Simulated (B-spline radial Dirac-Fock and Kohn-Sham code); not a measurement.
# Auger decay of the 4s hole in Bk⁵⁺

System: Bk⁵⁺ in the configuration [Rn] 5f6.

The computed values come from a radial finite-basis atomic code: a relativistic independent-particle model: LDA orbitals of the hole state, radiative multipoles to third order, Auger rates from the Coulomb interaction with a continuum orbital, Dirac-Fock energies. Kinetic energies are configuration averages from the vacuum level; the two-hole energies are estimated from single-hole states.

```
transition  kinetic energy (eV)  width (meV)  share (%)
   N1-N2P1                44.73          219        2.0
   N1-N3O2                69.25          996        9.0
   N1-N2P3                89.68          262        2.4
   N1-N2O6                93.79          444        4.0
   N1-N2O7                95.59          492        4.5
   N1-N3O3                150.3          800        7.3
   N1-N3O4                268.2          680        6.2
   N1-N3O5                280.8          846        7.7
   N1-N4O1                286.2          340        3.1
   N1-N5O1                342.9          471        4.3
   N1-N6N7                624.2          329        3.0
   N1-N7N7                640.3          292        2.6
   N1-N6O1                733.0          407        3.7
   N1-N7O1                747.9          525        4.8
   N1-N6O3                891.7          284        2.6
   N1-N7O3                906.7          284        2.6
```

Coster-Kronig rates are the weakest part of this model and often come out 1.5 to 2.5 times too large. The listed channels hold 70 % of the non-radiative rate. Summed by principal shells, of 11.0 eV in all: NNO 70.5 %, NNP 14.4 %, NNN 10.3 %, NOO 4.0 %, NOP 0.8 %.
